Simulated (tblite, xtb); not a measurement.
C$_{5}$H$_{5}$In (SMILES [In+].c1cc[cH-]c1), singlet, geometry from GFN2-xTB (such geometries of metal compounds can be far from the true shape). Base run: xtb with GFN1-xTB.

Geometry (Å):
```xyz
11

In     0.6789     0.0665    -0.6961
C     -0.4614    -1.1234     1.3310
C     -1.4685    -0.9791     0.3627
C     -1.7445     0.3911     0.2245
C     -0.9080     1.0935     1.1073
C     -0.1151     0.1575     1.7912
H     -0.1080    -2.0587     1.7403
H     -2.0209    -1.7845    -0.0991
H     -2.5452     0.8182    -0.3617
H     -0.9563     2.1526     1.3154
H      0.5500     0.3746     2.6145
```
Charge 0, spin multiplicity 1.
All else is at xtb's defaults.
Base energy -14.78486 Eh.

Programs used: tblite, xtb; a row that names a program was run with it.

Variants of this job, named by their change:

```tsv
change	ΔE vs base (mEh)	HOMO-LUMO gap (eV)	dipole (D)	G_solv (kcal/mol)	SCF cycles
base	0.000	5.65	4.61	-	7
program = tblite; method = gfn1; option = --spin-polarized	0.000	-	-	-	-
alpb = benzene	-11.847	5.68	4.75	-7.50	7
gbsa = methanol	-11.349	5.70	4.86	-7.32	7
etemp = 1000	0.000	5.65	4.61	-	7
program = tblite; method = gfn1; option = (--alpb, water)	-11.367	-	-	-	-
acc = 30	0.000	5.65	4.61	-	6
program = tblite; method = gfn1; option = (--efield, 0,0,0.1)	?	-	-	-	-
alpb = dmf	?	?	?	?	7
gbsa = thf	-12.428	5.70	4.84	-7.96	7
```

### Question
Fill in the missing entries.

### Answer

- program = tblite; method = gfn1; option = (--efield, 0,0,0.1), ΔE vs base (mEh): 2.415
- alpb = dmf, ΔE vs base (mEh): -14.386
- alpb = dmf, HOMO-LUMO gap (eV): 5.69
- alpb = dmf, dipole (D): 4.77
- alpb = dmf, G_solv (kcal/mol): -9.10

ALPB and GBSA are two models with their own fitted parameters for each solvent, which aren't always the measured dielectric constant.
